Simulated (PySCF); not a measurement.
C2H8GaN, charge +1, doublet, geometry from GFN2-xTB (such geometries of metal compounds can be far from the true shape) (a state made from the parent by changing its charge; the spin is typed, not shown lowest), with bond 3-2 at 1.6 times its length.

Here is a job for PySCF.
```python
from pyscf import gto, scf, dft

mol = gto.Mole()
mol.atom = '''
    Ga   -0.01353999    0.00429168   -0.01046814
    C    -1.56671247   -1.37717428   -0.07443168
    H    -0.86844047   -2.90900804   -0.53808960
    H    -2.28740318   -1.01285704   -0.80790788
    H    -1.99052343   -1.42488632    0.93014957
    C     0.16787923    1.82055303   -1.00704532
    H     1.02507073    1.73089935   -1.67656798
    H     0.33897293    2.58538960   -0.24757334
    H    -0.76405407    1.98005687   -1.55125884
    N     1.41077542   -0.44716397    1.09070983
    H     1.51989193   -0.19217765    2.06889340
    H     2.22564867   -0.99502111    0.82688852
'''
mol.basis = 'sto-3g'
mol.charge = 1
mol.spin = 1
mol.verbose = 4
mol.build()

mf = dft.UKS(mol)
mf.xc = 'blyp'
mf.kernel()
```

Question: What is the computed total energy (PySCF with BLYP/STO-3G)?

Answer: -2035.9079 Eh

Question: Give the HOMO energy at the level BLYP/STO-3G.

Answer: -8.87 eV

Question: What is the computed Mulliken (on the basis functions themselves) charges in atom order (BLYP/STO-3G)?

Answer: Ga1 0.74, C2 -0.23, H3 0.09, H4 0.13, H5 0.13, C6 -0.31, H7 0.13, H8 0.13, H9 0.13, N10 -0.44, H11 0.25, H12 0.25

Question: Predict the <S^2> from BLYP/STO-3G.

Answer: 0.752

These values belong to the state on which the SCF converged, which isn't shown to be the lowest.

Question: Roughly what does it cost on one core?

Answer: very roughly 17 core-seconds.
